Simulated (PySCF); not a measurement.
# [Yb(C4H4)]+ at several levels of theory

Computed with PySCF 2.14.0 (density fitting, no spin-orbit coupling) at the geometry relaxed with PBE0:

```xyz
9
[Yb(C4H4)]+ (singlet in the valence; each metal's 4f electrons, 13 of them, lie in its core potential, out of spins and levels)
Yb    0.0000    0.0000   -0.3836
C     1.0279    0.0000    1.7048
C     0.0000    1.0279    1.7048
C    -1.0279    0.0000    1.7048
C     0.0000   -1.0279    1.7048
H     2.1116    0.0000    1.8434
H     0.0000    2.1116    1.8434
H    -2.1116    0.0000    1.8434
H     0.0000   -2.1116    1.8434
```

```csv
level,basis,state,HOMO (eV),gap (eV),charge on Yb1 (e),population of f-type functions on Yb1 (polarisation alone where 4f lies in the core),dipole about the centre of mass (D),largest force component (eV/Å)
PBE0,"Yb lcecp-1-SVP with ECP59, C def2-SVP, H def2-SVP",singlet,-10.03,2.87,1.07,0.02,5.73,0.01
TPSS,the same,singlet,-9.04,1.39,1.02,0.02,5.39,0.47
BLYP,the same,singlet,-8.91,0.95,0.89,0.02,5.02,0.86
BP86,the same,singlet,-9.20,1.40,0.96,0.02,5.16,0.49
PBE0,"Yb lcecp-1-TZVP with ECP59, C def2-TZVP, H def2-TZVP",singlet,-9.94,2.79,1.35,0.02,5.75,0.35
```

In the lcecp rows the 4f levels are missing from HOMO and gap, and the state counts the valence alone.

Charges are Mulliken's, which hang on the basis. The relaxation used the grid (50, 194), these runs (75, 302) or, all-electron (x2c bases, spin-free X2C Hamiltonian), (99, 590).

What does wB97X with Yb lcecp-1-SVP with ECP59, C def2-SVP, H def2-SVP give here?

state singlet, HOMO (eV) -12.08, gap (eV) 6.90, charge on Yb1 (e) 1.10, population of f-type functions on Yb1 (polarisation alone where 4f lies in the core) 0.03, dipole about the centre of mass (D) 6.38, largest force component (eV/Å) 0.25. Time: 8.4 s on 2 threads of AMD EPYC 7B13 (Zen 3), with other jobs on the host, from an already converged density.

In the first row's basis the gap widens with exact exchange: 0.9 to 1.4 eV for BLYP, TPSS, BP86 (none); 2.9 eV for PBE0 (a fixed share); 6.9 eV for wB97X (rising or full at long range).

An lcecp potential fixes the number of 4f electrons, so in runs with it no electron can move into or out of that shell.

Small gap, closed shell not tested for a spin-broken solution: BLYP.
